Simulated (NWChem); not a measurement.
System: BH$_{2}$OCl$_{2}$F; SMILES of its parts FB(Cl)Cl.O

NWChem input:

```
start job
memory heap 200 mb stack 900 mb global 1100 mb
geometry units angstroms noautoz
  B      0.211647     0.034637     0.183883
  F      1.019277    -0.003523     1.268706
  Cl    -0.655582     1.583440    -0.077990
  Cl    -0.763304    -1.489536    -0.079946
  O      1.332064    -0.081768    -1.066288
  H      1.209956    -0.975227    -1.430964
  H      2.213677    -0.045841    -0.661338
end
basis spherical
  * library 3-21g
end
dft
  xc hfexch
  iterations 150
end
tddft
  cis
  nroots 6
  notriplet
end
task tddft energy
```

Parts of the log:

```
             Northwest Computational Chemistry Package (NWChem) 7.3.0
             --------------------------------------------------------

 C1  symmetry detected

                             Geometry "geometry" -> ""
                             -------------------------

 Output coordinates in angstroms (scale by  1.889725989 to convert to a.u.)

  No.       Tag          Charge          X              Y              Z
 ---- ---------------- ---------- -------------- -------------- --------------
    1 B                    5.0000     0.22297193     0.03971053     0.18299416
    2 F                    9.0000     1.11256461     0.03262165     1.20237532
    3 Cl                  17.0000    -0.67570408     1.57577112    -0.04581503
    4 Cl                  17.0000    -0.75588324    -1.49710257     0.03039482
    5 O                    8.0000     1.24410951    -0.09785803    -1.14748126
    6 H                    1.0000     1.10206428    -1.00042924    -1.48118218
    7 H                    1.0000     2.15410292    -0.04621937    -0.81317276

 Effective nuclear repulsion energy (a.u.)     285.6107724206

  xc_inp: hfexch multiplicative factor not found.

                                 NWChem DFT Module
                                 -----------------

 Summary of "ao basis" -> "ao basis" (spherical)
 ------------------------------------------------------------------------------
       Tag                 Description            Shells   Functions and Types
 ---------------- ------------------------------  ------  ---------------------
 B                           3-21g                   5        9   3s2p
 F                           3-21g                   5        9   3s2p
 Cl                          3-21g                   7       13   4s3p
 O                           3-21g                   5        9   3s2p
 H                           3-21g                   2        2   2s

            General Information
            -------------------
          SCF calculation type: DFT
          Wavefunction type:  closed shell.
          No. of atoms     :     7
          No. of electrons :    58
           Alpha electrons :    29
            Beta electrons :    29
          Charge           :     0
          Spin multiplicity:     1
          Use of symmetry is: off; symmetry adaption is: off
          Maximum number of iterations: 150
          AO basis - number of functions:    57
                     number of shells:    33
          Convergence on energy requested:  1.00D-06
          Convergence on density requested:  1.00D-05
          Convergence on gradient requested:  5.00D-04

              XC Information
              --------------
                     Hartree-Fock (Exact) Exchange  1.000

      Superposition of Atomic Density Guess
      -------------------------------------

 Sum of atomic energies:       -1113.18316092

      Non-variational initial energy
      ------------------------------

 Total energy =   -1114.562462
 1-e energy   =   -2109.283224
 2-e energy   =     709.109990
 HOMO         =      -0.412765
 LUMO         =       0.145555

   convergence    iter        energy       DeltaE   RMS-Dens  Diis-err
 ---------------- ----- ----------------- --------- --------- ---------
 d= 0,ls=0.0,diis     1  -1113.7265393029 -1.40D+03  1.53D-02  5.26D-01
 d= 0,ls=0.0,diis     2  -1113.7981190814 -7.16D-02  3.62D-03  1.07D-01
 d= 0,ls=0.0,diis     3  -1113.8075599207 -9.44D-03  9.14D-04  3.42D-03
 d= 0,ls=0.0,diis     4  -1113.8080653189 -5.05D-04  3.02D-04  2.61D-04
 d= 0,ls=0.0,diis     5  -1113.8081100004 -4.47D-05  1.11D-04  1.75D-05
  Resetting Diis
 d= 0,ls=0.0,diis     6  -1113.8081145192 -4.52D-06  2.26D-05  1.02D-06
 d= 0,ls=0.0,diis     7  -1113.8081147393 -2.20D-07  5.71D-06  9.35D-08

         Total DFT energy =    -1113.808114739315
      One electron energy =    -2110.403676075492
           Coulomb energy =      789.014793340690
    Exchange-Corr. energy =      -78.030004425143
 Nuclear repulsion energy =      285.610772420630

 Numeric. integr. density =        0.000000000000

                       DFT Final Molecular Orbital Analysis
                       ------------------------------------

 Vector   27  Occ=2.000000D+00  E=-4.783630D-01
              MO Center= -6.7D-01, -5.9D-01,  2.9D-02, r^2= 3.1D+00
   Bfn.  Coefficient  Atom+Function         Bfn.  Coefficient  Atom+Function
  ----- ------------  ---------------      ----- ------------  ---------------
    40      0.427274  4 Cl pz                44      0.359443  4 Cl pz
    38      0.242229  4 Cl px                25      0.220896  3 Cl px
    27      0.220767  3 Cl pz                42      0.201434  4 Cl px
    36     -0.196716  4 Cl pz                29      0.185211  3 Cl px
    31      0.176477  3 Cl pz                16      0.124597  2 F  px

[...]

                                NWChem TDDFT Module
                                -------------------

            General Information
            -------------------
           No. of orbitals :     114
            Alpha orbitals :      57
             Beta orbitals :      57
        Alpha frozen cores :       0
         Beta frozen cores :       0
     Alpha frozen virtuals :       0
      Beta frozen virtuals :       0
         Spin multiplicity :       1
    Number of AO functions :      57
        Use of symmetry is : off
      Symmetry adaption is : off
         Schwarz screening :  0.10D-07

              XC Information
              --------------
              Hartree-Fock (Exact) Exchange   1.00

             TDDFT Information
             -----------------
          Calculation type : CIS
         Wavefunction type : Restricted singlets
          No. of electrons :      58
           Alpha electrons :      29
            Beta electrons :      29
              No. of roots :       6
          Max subspacesize :    5200
            Max iterations :     100
               Target root :       1
           Target symmetry : none
      Symmetry restriction : off
                 Algorithm : Optimal
        Davidson threshold :  0.10D-03

    6 smallest eigenvalue differences (eV)
--------------------------------------------------------
  No. Spin  Occ  Vir  Irrep   E(Occ)    E(Vir)   E(Diff)
--------------------------------------------------------
    1    1   29   30 a        -0.439     0.164    16.403
    2    1   28   30 a        -0.453     0.164    16.791
    3    1   27   30 a        -0.478     0.164    17.483
    4    1   26   30 a        -0.481     0.164    17.559
    5    1   29   31 a        -0.439     0.236    18.346
    6    1   25   30 a        -0.513     0.164    18.415
--------------------------------------------------------

  Entering Davidson iterations
  Restricted singlet excited states

  Iter   NTrls   NConv    DeltaV     DeltaE      Time
  ----  ------  ------  ---------  ---------  ---------
    1      6       0     0.71E-01   0.10+100        1.8
    2     12       0     0.68E-01   0.29E-01        1.6
    3     18       0     0.47E-01   0.11E-01        1.6
    4     24       0     0.70E-01   0.12E-01        1.3
    5     30       0     0.32E-01   0.73E-02        1.3
    6     36       0     0.76E-01   0.54E-02        1.8
    7     42       0     0.28E-01   0.82E-02        1.7
    8     48       0     0.11E-01   0.86E-03        1.6
    9     54       0     0.33E-02   0.11E-03        1.5
   10     60       1     0.15E-02   0.11E-04        1.3
   11     65       2     0.79E-03   0.14E-05        1.7
   12     69       3     0.22E-03   0.13E-06        1.7
   13     72       6     0.65E-04   0.12E-07        1.5
  ----  ------  ------  ---------  ---------  ---------
  Convergence criterion met

  Ground state a       -1113.808114739315 a.u.

  ----------------------------------------------------------------------------
  Root   1 singlet a              0.407991053 a.u.               11.1020 eV
  ----------------------------------------------------------------------------
     Transition Moments    X  0.00354   Y  0.48221   Z  0.01841
     Dipole Oscillator Strength                    0.0633417726
     Electric Quadrupole                           0.0000000590
     Magnetic Dipole                               0.0000002329
     Total Oscillator Strength                     0.0633420646

     Occ.   24  a   ---  Virt.   34  a       -0.05244
     Occ.   25  a   ---  Virt.   30  a        0.07267
     Occ.   26  a   ---  Virt.   30  a       -0.07813
     Occ.   26  a   ---  Virt.   34  a       -0.17635
     Occ.   27  a   ---  Virt.   31  a        0.10900
     Occ.   27  a   ---  Virt.   34  a       -0.20401
     Occ.   28  a   ---  Virt.   30  a       -0.12820
     Occ.   28  a   ---  Virt.   33  a       -0.06078
     Occ.   29  a   ---  Virt.   30  a        0.47790
     Occ.   29  a   ---  Virt.   31  a       -0.52287
     Occ.   29  a   ---  Virt.   32  a       -0.51855
     Occ.   29  a   ---  Virt.   33  a        0.23364
     Occ.   29  a   ---  Virt.   34  a       -0.12416
     Occ.   29  a   ---  Virt.   35  a       -0.10890
  ----------------------------------------------------------------------------
  Root   2 singlet a              0.415680357 a.u.               11.3112 eV
  ----------------------------------------------------------------------------
     Transition Moments    X -0.02741   Y  0.02267   Z  0.03669
     Dipole Oscillator Strength                    0.0007236488
     Electric Quadrupole                           0.0000001814
     Magnetic Dipole                               0.0000005193
     Total Oscillator Strength                     0.0007243495

[...]
```

Level: Hartree-Fock/3-21G, CIS. STO-3G and 3-21G are far too small for this property and stand as cheap habits. The geometry was optimised at PBE0/def2-SVP.
